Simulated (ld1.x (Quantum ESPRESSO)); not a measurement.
## Scattering properties, ultrasoft potential for Au (Z = 79)

ld1.x (Quantum ESPRESSO) 7.5 input, shortened:

```
&input
   title='Au', zed=79., rel=1, dft='PBE', iswitch=3,
   config='[Xe] 4f14 5d10 5f-2 6s1 6p0'
 /
 &inputp
   pseudotype=3, tm=.true., lloc=-1, rcloc=1.60,
   nlcc=.true.,
   which_augfun='PSQ', rmatch_augfun_nc=.true.
 /
8
6S  1  0   1.00   0.00  1.70  2.00  0.0
6S  1  0   0.00   3.25  1.70  2.00  0.0
6P  2  1   0.00   0.00  3.00  3.35  0.0
6P  2  1   0.00   1.35  3.00  3.35  0.0
5D  3  2  10.00   0.00  1.05  1.45  0.0
5D  3  2   0.00  -0.20  1.05  1.45  0.0
5F  4  3  -2.00   0.10  2.35  3.25  0.0
5F  4  3  -2.00   1.90  2.35  3.25  0.0
 &test
   configts(1)='5d10 6s1 6p0'
 /
```

The phase is arctan(r·u′/u) with u = r·R(r), unwrapped; energies in Ry, scanned from -3 to 5 Ry. A pole is an energy at which the radial function vanishes at the test radius. The pseudo phase is shifted by a multiple of π to meet the all-electron one at the reference energy, and phase errors are pseudo minus all-electron; the curves can meet again beyond the range given. Levels narrower than the energy grid can be missing from the lists of poles. Where the grid stepped over a known ghost or core level, its pole and its step of π were put in at the level’s energy.

**Question.** For each channel, where are the poles, and over which energies does the pseudopotential scatter like the atom?

**Answer.**

```json
{"channel": "s", "radius (bohr)": "3.67", "reference energy (Ry)": "-0.42", "poles, all-electron": "-0.02, 3.84", "poles, pseudo": "-0.02, 3.84", "unbroken range about the reference energy with phases within 0.05 rad": "the whole range", "phase error 1 Ry above the reference energy (rad)": "-0.000"}
{"channel": "p", "radius (bohr)": "3.67", "reference energy (Ry)": "-0.06", "poles, all-electron": "0.89", "poles, pseudo": "-1.37, 0.89, 4.86", "unbroken range about the reference energy with phases within 0.05 rad": "above -1.4", "phase error 1 Ry above the reference energy (rad)": "+0.000"}
{"channel": "d", "radius (bohr)": "3.67", "reference energy (Ry)": "-0.51", "poles, all-electron": "-0.45, 2.46", "poles, pseudo": "-0.45, 2.46", "unbroken range about the reference energy with phases within 0.05 rad": "below 4.5", "phase error 1 Ry above the reference energy (rad)": "-0.000"}
{"channel": "f", "radius (bohr)": "3.67", "reference energy (Ry)": "0.10", "poles, all-electron": "2.20", "poles, pseudo": "2.16, 2.35", "unbroken range about the reference energy with phases within 0.05 rad": "below 2.2", "phase error 1 Ry above the reference energy (rad)": "-0.010"}
```

Note: ghost states, extra bound levels that the all-electron valence spectrum of the same l lacks: s at -104.5 eV, p at -18.6 eV (d not tested). A true bound ghost makes a file unfit for plane-wave use. Its overlap operator is not positive definite in a basis up to 400 Ry (lowest eigenvalue d -5.88), so the file is unfit for use: the generalised eigenproblem breaks down once the basis is large enough, and its test numbers describe a broken file.

Phases in the s channel:

| E (Ry) | all-electron | pseudo |
| --- | --- | --- |
| -3.00 | 1.400 | 1.400 |
| -2.76 | 1.391 | 1.391 |
| -2.52 | 1.381 | 1.381 |
| -2.28 | 1.368 | 1.368 |
| -2.04 | 1.352 | 1.352 |
| -1.80 | 1.331 | 1.331 |
| -1.56 | 1.302 | 1.302 |
| -1.32 | 1.258 | 1.258 |
| -1.08 | 1.181 | 1.181 |
| -0.84 | 0.998 | 0.998 |
| -0.60 | 0.191 | 0.191 |
| -0.36 | -1.205 | -1.205 |
| -0.12 | -1.511 | -1.511 |
| 0.12 | -1.628 | -1.628 |
| 0.36 | -1.703 | -1.704 |
| 0.60 | -1.772 | -1.772 |
| 0.84 | -1.852 | -1.852 |
| 1.08 | -1.972 | -1.973 |
| 1.32 | -2.203 | -2.204 |
| 1.56 | -2.775 | -2.779 |
| 1.80 | -3.726 | -3.729 |
| 2.04 | -4.215 | -4.216 |
| 2.28 | -4.413 | -4.413 |
| 2.52 | -4.515 | -4.515 |
| 2.76 | -4.578 | -4.578 |
| 3.00 | -4.621 | -4.621 |
| 3.24 | -4.654 | -4.654 |
| 3.48 | -4.680 | -4.680 |
| 3.72 | -4.702 | -4.702 |
| 3.96 | -4.722 | -4.723 |
| 4.20 | -4.741 | -4.742 |
| 4.44 | -4.760 | -4.761 |
| 4.68 | -4.780 | -4.781 |
| 4.92 | -4.802 | -4.804 |

Run time: the run behind this took 1.9 s (wall time) on one thread (processor not recorded).
